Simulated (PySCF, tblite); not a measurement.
Isomers of C2H7F3OSi2. Method: GFN2-xTB as coded in tblite; computed harmonic values from a numerical Hessian at the method's own geometry, unscaled. The method is semi-empirical: single wavenumbers can be off by several per cent or more. Modes of hydrogen on silicon can be 10 to 20 % off. One conformer each.

Electronic energies: PBE0/pcSseg-1 single points on the GFN2-xTB geometries (PySCF, gas phase).

```tsv
SMILES	electronic energy, lowest = 0 (kcal/mol)
FCC(F)(F)[SiH2]O[SiH3]	109.8
F[Si](F)(F)OCC[SiH3]	0.0
FC(F)(F)OC([SiH3])[SiH3]	146.7
```

Problem. How do GFN2-xTB zero-point energies change the relative energies?

Solution. 
| SMILES | ZPE (kcal/mol) | of it from modes above 1550 cm⁻¹ | electronic (kcal/mol) | with ZPE, lowest = 0 (kcal/mol) | lowest mode (cm⁻¹) | rings |
| --- | --- | --- | --- | --- | --- | --- |
| F[Si](F)(F)OCC[SiH3] | 57.8 | 26.7 | 0.0 | 0.0 | 14 | 0 |
| FCC(F)(F)[SiH2]O[SiH3] | 53.4 | 25.0 | 109.8 | 105.4 | 20i | 0 |
| FC(F)(F)OC([SiH3])[SiH3] | 51.4 | 23.8 | 146.7 | 140.3 | 20 | 0 |

The zero-point energies span 6.4 kcal/mol, from `FC(F)(F)OC([SiH3])[SiH3]` to `F[Si](F)(F)OCC[SiH3]`. Slightly imaginary modes are left out of the zero-point energy: `FCC(F)(F)[SiH2]O[SiH3]` 20.0i, 14.9i cm⁻¹. The order is unchanged.

Problem. And how do the electronic energies of GFN2-xTB itself compare?

Solution. `F[Si](F)(F)OCC[SiH3]` 0.0; `FCC(F)(F)[SiH2]O[SiH3]` 72.4; `FC(F)(F)OC([SiH3])[SiH3]` 132.6 kcal/mol, lowest = 0. Against the energies above, taken from the same isomer `F[Si](F)(F)OCC[SiH3]`, the largest difference is 37.4 kcal/mol.

Wall time of the runs with 15 atoms in the input: PBE0/pcSseg-1 NMR shielding in PySCF (3 runs), 34 to 66 s each. They ran on one thread of various Arm Neoverse and Intel Xeon processors. The times give a sense of scale. The hosts were shared with other jobs.
